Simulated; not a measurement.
CH4F2O2Si (`O[C@@H](F)[Si@H](O)F`). The species carries charge 0 and has multiplicity 1. The structure was optimised at the PBE0-D4/def2-TZVP level. It is one conformer, not always the lowest.

```xyz
10

O    -0.631   -1.655    0.003
C    -0.985   -0.324   -0.117
F    -1.991   -0.007    0.795
Si    0.504    0.819    0.190
O     1.521    0.807   -1.079
F     1.193    0.159    1.478
H    -0.144   -1.776    0.828
H    -1.422   -0.215   -1.114
H     0.181    2.225    0.483
H     1.774   -0.033   -1.466
```

Q: What is the dipole moment at B3LYP/def2-TZVPP? (Estimate.)

A: Computed: 1.68 D, with components (1.11, -0.34, -1.21) D in this frame, pointing from negative to positive charge.

Q: And with PBE, r2SCAN, ωB97M-V? (Best estimate.)

A: Computed: PBE 1.63 D, r2SCAN 1.68 D, ωB97M-V 1.69 D.

Q: Give the Mulliken charges with B3LYP, PBE, r2SCAN in def2-TZVPP. (Estimate.)

A: Computed: 
```csv
atom,B3LYP,PBE,r2SCAN
O1,-0.31,-0.27,-0.32
C2,0.15,0.10,0.18
F3,-0.24,-0.19,-0.23
Si4,0.69,0.58,0.70
O5,-0.38,-0.34,-0.40
F6,-0.33,-0.28,-0.33
H7,0.20,0.20,0.22
H8,0.08,0.07,0.04
H9,-0.08,-0.08,-0.08
H10,0.20,0.20,0.21
```

B3LYP here is the variant with VWN-RPA as its local correlation; programs differ in this.

Wall-clock times of runs on this molecule (10 atoms): PBE0-D4/def2-TZVPP single point, 3 s; B97M-V/def2-TZVPP single point, 5.5 s; wB97M-V/def2-TZVPP single point, 11 s; PBE0-D4/def2-TZVP relaxation, 35 s; PBE0-D4/def2-TZVP vibrational analysis, 1.9 min. They ran on 4 threads of Arm Neoverse V1 (where recorded). Some hosts were shared, and the program was a development build.
